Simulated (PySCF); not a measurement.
BrCs, triplet, at the geometry of the source list (a higher spin typed on purpose: for a closed-shell molecule this is an excited state) (core potentials on Cs).

Input for PySCF:
```python
from pyscf import gto, scf, dft
import numpy

mol = gto.Mole()
mol.atom = '''
    Cs   -1.025200   -0.718300   -0.872300
    Br    1.025200    0.718300    0.872300
'''
mol.basis = 'def2-tzvpd'
mol.ecp = {'Cs': 'def2-tzvpd'}
mol.charge = 0
mol.spin = 2
mol.verbose = 4
mol.build()
print('smallest overlap eigenvalue', numpy.linalg.eigvalsh(mol.intor('int1e_ovlp'))[0])

mf = dft.UKS(mol)
mf.xc = 'pbe0'
mf = mf.density_fit(auxbasis='def2-universal-jkfit')
mf.kernel()
```

Problem. What does this run give for the nuclear repulsion energy, dipole moment, number of basis functions, total energy, Mulliken (on the basis functions themselves) charges in atom order?

Solution. 
```
Property                                                                         Result
------------------------------------------------------------------  -------------------
nuclear repulsion energy                                                     54.6260 Eh
dipole moment                                                                    1.13 D
number of basis functions                                                            89
total energy                                                            -2593.934553 Ha
Mulliken (on the basis functions themselves) charges in atom order  Cs1 -0.03, Br2 0.03
```

These values belong to the state on which the SCF converged, which isn't shown to be the lowest.
